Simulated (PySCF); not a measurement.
Several orderings of computed values.

Species are written as SMILES; each is one conformer at its optimised geometry, gas phase, non-relativistic unless stated; the electronic structure was computed with PySCF and density fitting.

Dipoles, sizes and rotational constants follow the conformer. The torsions of the flexible species, by atom-mapped SMILES:
- `[CH3:1]/[CH:2]=[CH:3]\[CH:4]=[CH:5]\[O:6][CH:7]=[O:8]`: C2–C3–C4–C5 180°, C4–C5–O6–C7 180°, C5–O6–C7–O8 0°
- `[CH3:1][O:2][C:3]1=[CH:4][CH:5]=[CH:6]/[C:7]1=[CH:8]\[Cl:9]`: C1–O2–C3–C4 0°
- `[CH3:1][CH2:2][C@H:3]([Cl:4])[CH:5]([CH3:6])[CH3:7]`: C1–C2–C3–Cl4 -68°, C2–C3–C5–C6 -173°
- `[CH3:1][CH:2]([CH3:3])[C:4]#[C:5][C:6](=[O:7])[OH:8]`: H–O8–C6–C5 180°

The conformers of `O=COC1=CCCC1`, `O=C[C@@H]1CCSCS1` and `F[C@@]12C=C[C@@]3(Cl)[C@@H]1[C@]32Cl` aren't listed.

Question: Rank by lowest singlet excitation, highest first (TDDFT PBE0/def2-SVPD at GFN2-xTB geometries).
A. `O=C[C@@H]1CCSCS1`
B. `O=COC1=CCCC1`
C. `C/C=C\C=C\OC=O`
D. `C(=C1\C(OC)=CC=C1)/Cl`
E. `CC(C)C#CC(=O)O`
F. `CC[C@H](Cl)C(C)C`

Answer: F (7.38 eV), B (5.58 eV), C (5.01 eV), E (4.79 eV), A (4.23 eV), D (2.81 eV).

Question: Rank by static isotropic polarisability, lowest first (PBE0/def2-SVPD at GFN2-xTB geometries).
A. `C1(=C/Cl)/C=CC=C1OC`
B. `CC[C@H](Cl)C(C)C`
C. `O=COC1=CCCC1`
D. `CC(C)C#CC(=O)O`
E. `C/C=C\C=C\OC=O`
F. `C1S[C@H](C=O)CCS1`

Answer: C (75.0 au), D (81.8 au), B (86.9 au), E (93.1 au), F (98.9 au), A (105.0 au).

Q: By how much do the two ends of that ranking differ?

A: By 30.0 au, between `COC1=CC=C/C1=C\Cl` and `O=COC1=CCCC1`.

Question: Rank by lowest triplet excitation (Tamm–Dancoff), lowest first (TDA PBE0/def2-SVPD at GFN2-xTB geometries).
A. `C1CC=C(C1)OC=O`
B. `COC1=CC=C/C1=C\Cl`
C. `CC[C@H](Cl)C(C)C`
D. `S1[C@@H](CCSC1)C=O`
E. `CC(C)C#CC(=O)O`
F. `C/C=C\C=C\OC=O`

Answer: B (1.88 eV), F (2.97 eV), D (3.62 eV), A (4.10 eV), E (4.37 eV), C (6.72 eV).

Q: Give the two extremes of that set in kJ/mol.

A: `COC1=CC=C/C1=C\Cl`: 182 kJ/mol; `CC[C@H](Cl)C(C)C`: 649 kJ/mol.

Question: Rank by HOMO energy, lowest first (PBE0/def2-SVPD at GFN2-xTB geometries).
A. `F[C@@]12C=C[C@@]3(Cl)[C@@H]1[C@]32Cl`
B. `O=COC1CCCC=1`
C. `C1CSCS[C@@H]1C=O`
D. `CC[C@H](Cl)C(C)C`
E. `CC(C)C#CC(=O)O`
F. `COC1=CC=C/C1=C\Cl`

Answer: D (-8.23 eV), E (-7.93 eV), A (-7.45 eV), B (-6.93 eV), C (-6.50 eV), F (-5.90 eV).

Q: By how much do the two ends of that ranking differ?

A: By 2.33 eV, between `COC1=CC=C/C1=C\Cl` and `CC[C@H](Cl)C(C)C`.

Question: Rank by HOMO–LUMO gap, lowest first (PBE0/def2-SVPD at GFN2-xTB geometries).
A. `C1C=C(CC1)OC=O`
B. `F[C@@]12C=C[C@@]3(Cl)[C@@H]1[C@]32Cl`
C. `COC1=CC=C/C1=C\Cl`
D. `O=C[C@@H]1CCSCS1`

Answer: C (3.89 eV), D (5.40 eV), A (6.45 eV), B (6.57 eV).

Q: By how much do the two ends of that ranking differ?

A: By 2.68 eV, between `F[C@@]12C=C[C@@]3(Cl)[C@@H]1[C@]32Cl` and `COC1=CC=C/C1=C\Cl`.

Cost: 7 timed runs behind this (TDDFT PBE0/def2-SVPD; inputs of 12 to 20 atoms) needed 36 to 73 s of wall time each (median 49 s), on one thread of various Arm Neoverse and Intel Xeon processors. The hosts were shared, so the times are rough.
